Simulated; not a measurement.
Coupled-cluster diagnostics for AlH2(NCO) (CH₂AlNO).

Geometry of the singlet (r2SCAN-D4/def2-TZVP):

Cartesian coordinates in Å:
```
Al -0.139 1.180 -0.342
H -1.188 1.489 -1.474
H 0.746 2.260 0.385
N 0.058 -0.507 0.152
C 0.195 -1.653 0.480
O 0.329 -2.770 0.800
```

Correlated methods freeze 8 core orbitals.

Question: Estimate the CCSD(T) correlation energy, the shares of MP2 and (T), T1 and the reference's ⟨S²⟩ for: charge 0, singlet, own geometry in def2-TZVPP; charge 1, doublet, vertical in def2-TZVPP; and the rough time on 2 threads of AMD EPYC 7R13 on a shared host and a share (18 GiB) of an NVIDIA H100 80GB HBM3.

Answer: 
```
                          state       basis  correlation (eV)  MP2 share (%)  (T) share (%)     T1  ⟨S²⟩ (pure)  wall time                      remarks
charge 0, singlet, own geometry  def2-TZVPP           -18.560           94.1            4.5  0.016  0.00 (0.00)       10 s                            –
    charge 1, doublet, vertical  def2-TZVPP           -17.489           88.9            4.5  0.052  0.92 (0.75)        8 s  large T1, spin-contaminated
```
Customary marks for T1 are 0.02 (closed shells), 0.045 (open shells) and about 0.05 (3d metals). T1 exceeds 0.02 in 1 of 2 rows and 0.045 in 1; the higher it lies, the less the single-reference result can be trusted.
